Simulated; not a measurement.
The gradient vanishes at this geometry of C3H8B.

```xyz
12

C     -0.2705     1.6042     0.4603
B     -0.0225     0.1386     0.0393
C      1.4370    -0.4568     0.0850
C     -1.2309    -0.7574    -0.4342
H     -1.2599     2.0752     0.4387
H      0.5262     2.2709     0.8093
H      1.4622    -1.5326     0.3198
H      2.1305     0.0732     0.7547
H      1.8643    -0.3727    -0.9338
H     -2.0988    -0.1963    -0.8116
H     -0.9469    -1.5214    -1.1747
H     -1.5904    -1.3250     0.4469
```
Charge 0, spin multiplicity 2.

Question: A frequency calculation with PBE/def2-TZVP, unrestricted follows. What does it show?

Answer: Minimum. Modes (cm⁻¹): 60, 103, 114, 301, 305, 350, 634, 707, 708, 785, 826, 868 (the lowest ones). At this point <S²> = 0.75.
